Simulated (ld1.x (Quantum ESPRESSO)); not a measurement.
**Pseudopotential generation for silver (Ag): PAW, PBE, scalar-relativistic.**

```json
{
  "Element": "silver (Ag)",
  "Generator": "ld1.x (Quantum ESPRESSO) 7.5",
  "Type": "PAW",
  "Functional": "PBE",
  "Relativity": "scalar-relativistic",
  "Frozen core": "[Ar] 3d10",
  "Valence charge": "19",
  "Reference configuration": "4s2 4p6 4d10 5s0 5p0 (charge +1)",
  "Partial waves": "4s (bound): rcut 1.30, rcutus 1.50 bohr; 5s (bound, empty): rcut 1.30, rcutus 1.50 bohr; 4p (bound): rcut 1.35, rcutus 1.80 bohr; 5p (bound, empty): rcut 1.35, rcutus 1.80 bohr; 4d (bound): rc 0.50 bohr; 4d channel at 0.65 Ry: rc 0.50 bohr",
  "Local potential": "all-electron potential smoothed inside 0.40 bohr (lloc = -1)",
  "Core correction": "Bessel-smoothed model core inside 0.35 bohr",
  "Augmentation charge": "GAUSS, radius 0.55 bohr"
}
```

Task: Does the generator finish with these settings?

Result: No. ld1.x (Quantum ESPRESSO) 7.5 stopped with "invmat: error in DGETRF": a PAW channel has rcut = rcutus, so it is not pseudised and its block of the matrix B = ⟨φ|χ⟩ is zero.

Cost: the run behind this lasted 0.13 s of wall time on one thread (processor not recorded).
